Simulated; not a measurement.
Relaxation path of Al2(mu-H)2(OH)4 (start drawn with bonds 1 Al–Al, 2 Al–H, 4 Al–O, 4 H–O, counting only the short side of each uneven hydride bridge) (torsions set: O4-Al1-Al2-O9 = 0 deg). Calculation: PBE0/def2-TZVP, restricted as run.

```xyz
12

Al     1.2683    -0.0919    -0.0146
Al    -1.2725     0.0943     0.0460
H     -0.0866     1.2141    -0.2363
O      2.0281     0.0037     1.4311
H      2.4064     0.0841     2.2932
O      1.9362     0.0090    -1.5054
H      2.2113     0.0144    -2.4076
H      0.0742    -1.2350     0.0138
O     -1.9511     0.2948     1.5207
H     -2.2198     0.4363     2.4150
O     -2.0262    -0.3032    -1.3513
H     -2.3680    -0.5209    -2.2045
```
Charge 0, spin multiplicity 1.

Energy above the end point at the optimiser's evaluations (trial steps that it rejected included):

| evaluation | kcal/mol |
|---|---|
| 1 | 14.60 |
| 2 | 11.30 |
| 3 | 10.33 |
| 4 | 9.15 |
| 5 | 5.51 |
| 6 | 1.99 |
| 7 | 0.66 |
| 8 | 0.21 |
| 9 | 0.34 |
| 10 | 0.07 |
| 11 | 0.07 |
| 12 | 0.03 |
| 13 | 0.01 |
| 14 | 0.03 |
| 15 | 0.00 |
| 16 | 0.00 |
| 17 | 0.01 |
| 18 | 0.00 |

Distances along the way (Å):

```json
[
 {"evaluation": "1", "Al1–H3": "1.89", "Al2–H8": "1.89"},
 {"evaluation": "4", "Al1–H3": "1.74", "Al2–H8": "1.74"},
 {"evaluation": "7", "Al1–H3": "1.74", "Al2–H8": "1.74"},
 {"evaluation": "11", "Al1–H3": "1.74", "Al2–H8": "1.74"},
 {"evaluation": "14", "Al1–H3": "1.74", "Al2–H8": "1.74"},
 {"evaluation": "18", "Al1–H3": "1.74", "Al2–H8": "1.74"}
]
```

Outcome: it keeps the doubly hydride-bridged structure, and the bridges become symmetric (Al1–H3 and Al2–H8 shorten from 1.89 to 1.74 Å); minimum (D2). Another start of this set ends 18.9 kcal/mol lower at this level (bonds 1 Al–Al, 3 Al–H, 5 Al–O, 4 H–O; C1).
